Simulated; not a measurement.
Consider the ligand exchange at the Sn–O bond: `C[O][SnH3]` + ethanol → `CC[O][SnH3]` + CH₃OH.

Calculated with an electronic-structure code (gas phase, PBE0-D4/def2-TZVP geometries, no zero-point term in ΔE). CBS: MP2 limit from def2 TZ/QZ plus the TZ coupled-cluster correction, frozen cores. This one scheme is used for every species. DFT in def2-TZVPP. Elements past krypton have def2 core potentials. For Sn outer-core shells are correlated without core-valence functions, which leaves a few kJ/mol of doubt a bond. Each species was taken in one conformer, which may not be the lowest.

```csv
level,ΔE (kcal/mol),difference from CCSD(T)/CBS
B97M-V,-0.4,0.4
PBE0-D4,-0.3,0.5
PBE-QIDH,-0.4,0.4
PBE,0.0,0.8
revPBE,0.0,0.8
RPA@PBE/def2-TZVPP,-0.7,0.1
HF/def2-TZVPP,-0.3,0.5
HF/def2-QZVPP,-0.3,0.5
HF/CBS(def2),-0.3,0.5
MP2/CBS(def2),-0.9,-0.1
CCSD(T)/CBS,-0.8,0
```

Largest T1 diagnostic among the species: 0.013.

Leaving LDA and LC-ωPBE aside and taking each functional with its dispersion term where it has one, the values, not all of them listed here, spread over 0.3 kcal/mol, from BHLYP-D4 to PBE-D4.

CCSD(T)/CBS has its own doubt, a few kJ/mol and more with outer-core shells, so smaller differences from it don't rank the levels.

Wall-clock times of runs on species here (6 to 12 atoms): PBE-D4/def2-TZVPP single point (4 runs), 1.4 to 3.3 s each on 2 to 4 threads; CCSD(T)/def2-QZVPP single point, 87 s on 2 threads. The processor was Arm Neoverse V1 (where recorded). Some hosts were shared with other jobs. The program was a development build.
